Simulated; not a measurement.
Coulomb parameter of the 5f shell of neutral americium in the model configuration [Rn] 5f5 6d2 7s2, as a second difference U = [E(n + 0.25) + E(n - 0.25) - 2 E(n)] / (0.25)^2 with all orbitals relaxed. "Bare": the charge of the atom changes with n. "Screened": the 6d shell takes up the change at fixed total charge, which measures U(5f,5f) + U(6d,6d) - 2 U(5f,6d). Method: scalar-relativistic Kohn-Sham, r2SCAN, spin-unpolarised, spherical densities, finite nucleus; meta-GGA in the generalised Kohn-Sham scheme; Fermi nuclear charge, rms radius 5.9048 fm; computed with a radial shooting solver on a logarithmic mesh with Libxc functionals.

case                     configuration  E - E(n) (eV)
start                 [Rn] 5f5 6d2 7s2          0.000
bare +0.25         [Rn] 5f5.25 6d2 7s2         -2.074
bare -0.25         [Rn] 5f4.75 6d2 7s2          2.744
screened +0.25  [Rn] 5f5.25 6d1.75 7s2         -1.585
screened -0.25  [Rn] 5f4.75 6d2.25 7s2          1.761

U(bare) = 10.716 eV, U(screened by 6d) = 2.802 eV, against the Slater integral F0(5f,5f) = 20.309 eV with frozen orbitals. The step up makes a negative ion, whose loosely bound charge lowers the bare value.

Timing: 5 timed runs behind this needed 0.14 to 0.15 s of wall time each (median 0.15 s), on one thread (processor not recorded).
